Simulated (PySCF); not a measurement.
# Core-level binding energies of (Me2Al-mu-SMe)2

Species: (Me2Al-mu-SMe)2, C₆H₁₈Al₂S₂.
Geometry (PBE0-D3(BJ)/def2-SVP, Å), atoms numbered from 1 in this order:
```
atom  x, y, z in Å
Al1    0.9925    1.0924    0.8209
C2     0.1543    1.5330    2.5404
C3     2.7045    1.7880    0.1799
S4    -0.5778    1.4084   -0.9437
C5    -2.1965    1.3246   -0.1056
Al6   -0.1002   -0.8695   -1.4449
C7    -1.7712   -1.8999   -1.4424
C8     1.2347   -0.8612   -2.8739
S9     1.0972   -1.2731    0.5703
C10   -0.1724   -1.8925    1.7246
H11   -0.0468    2.6156    2.6094
H12   -0.7979    1.0128    2.7316
H13    0.8342    1.2809    3.3728
H14    3.5240    1.5044    0.8616
H15    2.6886    2.8895    0.1228
H16    2.9688    1.4128   -0.8222
H17   -2.4017    2.3032    0.3466
H18   -2.2191    0.5549    0.6753
H19   -2.9655    1.1012   -0.8559
H20   -2.3550   -1.8163   -0.5119
H21   -2.4270   -1.5771   -2.2690
H22   -1.5638   -2.9720   -1.6007
H23    1.6017   -1.8819   -3.0744
H24    0.8089   -0.4727   -3.8143
H25    2.1125   -0.2401   -2.6320
H26   -1.0947   -1.3007    1.6845
H27   -0.3995   -2.9337    1.4629
H28    0.2374   -1.8539    2.7419
```

Computed, not measured: PySCF 2.14.0, delta-SCF UKS SCAN, pcX-2 on the ionised atom, pcseg-1 elsewhere, spin-free X2C. Binding energies are ΔSCF values: E(core-ionised, relaxed orbitals) − E(ground state) at a fixed geometry, referred to the vacuum level.

Question: List the computed XPS lines with their assignment.

Answer: 
```
    atom(s)                      environment  level  binding energy (eV)  above the level's lowest (eV)  count
    Al1/Al6  aluminium bonded to 2 C and 2 S  Al 1s              1565.63                           0.00      2
C2/C3/C7/C8      carbon bonded to Al and 3 H   C 1s               289.38                           0.00      4
      S4/S9      sulfur bonded to 2 Al and C   S 1s              2476.56                           0.00      2
     C5/C10       carbon bonded to S and 3 H   C 1s               291.42                          +2.04      2
```

Lowest listed C 1s: C2/C3/C7/C8, bonded to 3 H and Al. Highest, 2.04 eV above it: C5/C10, bonded to S and 3 H.

Question: Which photon energy gives electrons from Al 1s of Al1/Al6 a kinetic energy of 20 eV, and what is their de Broglie wavelength?

Answer: hν = 1565.63 + 20 = 1585.63 eV, recoil neglected; λ = 12.264 Å/√(E/eV) = 2.74 Å.

Question: Which effective nuclear charge Zeff reproduces each element's mean 1s value in the hydrogen-like formula E = 13.606 eV × Zeff²?

Answer: C (Z = 6): mean 290.1 eV, Zeff = 4.62, Z − Zeff = 1.38; Al (Z = 13): mean 1565.6 eV, Zeff = 10.73, Z − Zeff = 2.27; S (Z = 16): mean 2476.6 eV, Zeff = 13.49, Z − Zeff = 2.51. Means run over the listed sites, weighted by atom count.

One atom of each set of topologically equivalent atoms was ionised and stands for the set; in this conformer not all members are related by symmetry, and their own values weren't computed. Not every level is listed. Geometry: PBE0-D3(BJ)/def2-SVP, one conformer, isolated molecule.

Time: 77 s wall, 3.2 min CPU; peak memory 1.7 GiB. Hardware: 2 threads, Intel Xeon 6975P-C (x86_64), on a shared host.
